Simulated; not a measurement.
A set of 12 reactions (ligand exchange), with CCSD(T)/CBS values in kJ/mol:

```csv
reaction,ΔE
`[SiH3]OBCl` + `C=C(N)S` → `C=C(N)S[SiH3]` + `OBCl`,22.7
`BCBN` + `OCS` → `BSCO` + `CBN`,-97.6
`[SH][In]([Br])[Br]` + NH₃ → `[NH2][In]([SH])[Br]` + HBr,120.6
`CB(O)[SiH3]` + CH₃OH → `COB(C)O` + SiH₄,-160.2
`C[SiH](S)CF` + CH₃OH → `CO[SiH](C)S` + `CF`,-121.9
`CN[SiH2][SiH2]N` + `[SiH3]S` → `N[SiH2]S[SiH3]` + `CN[SiH3]`,-85.0
`OB(S)Cl` + HCl → `SB(Cl)Cl` + H₂O,44.1
`[SiH3][GeH2][B](Cl)Cl` + `C#CO` → `C#C[O][GeH2][SiH3]` + `ClBCl`,-36.3
`C[S][Ge][S]C` + H₂S → `C[S][Ge][SH]` + CH₃SH,6.1
`C=[CH][InH][F]` + HI → `[F][InH][I]` + `C=C`,-154.5
`N[SiH](F)[O][SnH3]` + H–F → `[F][SnH3]` + `N[SiH](O)F`,-8.8
`C=C[SiH2]S[SiH](F)F` + `N[SiH](O)O` → `O[SiH](O)N[SiH](F)F` + `C=C[SiH2]S`,-14.1
```

Isolated molecules relaxed with PBE0-D4/def2-TZVP; ΔE leaves out vibrations. CBS: MP2 limit from def2 TZ/QZ plus the TZ coupled-cluster correction, frozen cores. This one scheme is used for every species. DFT in def2-TZVPP. B3LYP here is the variant with VWN-RPA as its local correlation; programs differ in this. Elements past krypton have def2 core potentials. For Br, Ge, I, In, Sn outer-core shells are correlated without core-valence functions, which leaves a few kJ/mol of doubt a bond. Scalar relativity is left out up to krypton. Each species was taken in one conformer, which may not be the lowest.

Task: Give the mean, mean absolute and largest difference (level minus CCSD(T)/CBS, kJ/mol) for: r2SCAN-D4, PBE0-D4, ωB97X-V, B2PLYP, PBE, r2SCAN, PBE0, B3LYP, MP2/def2-TZVPP, SCS-MP2/def2-TZVPP, CCSD/def2-TZVPP, HF/def2-QZVPP, SCS-MP2/def2-QZVPP, MP2/CBS(def2). (Estimate.)

Result: The calculation gave: 
```
             level  mean  mean absolute  largest
         r2SCAN-D4  -1.3            3.4    -12.9
           PBE0-D4   1.3            5.5    -11.5
           ωB97X-V  -0.5            3.6    -12.0
            B2PLYP  -2.5            4.5    -13.0
               PBE   1.1            8.9    -18.9
            r2SCAN  -1.6            3.6    -14.9
              PBE0   0.4            6.1    -14.7
             B3LYP  -2.2            6.2    -22.0
    MP2/def2-TZVPP  -1.9            3.9     -7.9
SCS-MP2/def2-TZVPP  -2.3            4.7    -13.3
   CCSD/def2-TZVPP  -0.1            4.5      7.8
     HF/def2-QZVPP  -6.2           17.9    -28.5
SCS-MP2/def2-QZVPP  -2.6            3.7    -11.7
     MP2/CBS(def2)  -2.1            4.1    -11.2
```

The largest T1 diagnostic in the set is 0.015, for `C=[CH][InH][F]` (customary mark 0.02).

CCSD(T)/CBS is a level of theory with its own doubt, and the functionals carry their triple-zeta basis error, so these figures describe this set and don't rank the functionals.

Wall-clock times of runs on species here (2 to 15 atoms): PBE0-D4/def2-TZVPP single point (47 runs), 0.15 to 12 s each on 2 to 4 threads, plus one NVIDIA H100 GPU for 6 of the runs; wB97X-V/def2-TZVPP single point (47 runs), 0.4 to 21 s each on 2 to 4 threads, plus one NVIDIA H100 GPU for 6 of the runs; MP2/def2-QZVPP single point (27 runs), 3.6 to 36 s each on 2 to 4 threads, plus one NVIDIA H100 GPU for 7 of the runs; PBE0-D4/def2-TZVP vibrational analysis (39 runs), 0.8 s to 4.8 min each on 2 to 4 threads, plus one NVIDIA H100 GPU for one of the runs. They ran on various AMD EPYC, Arm Neoverse and Intel Xeon processors (where recorded). Some hosts and some GPUs were shared with other jobs. The program was a development build.
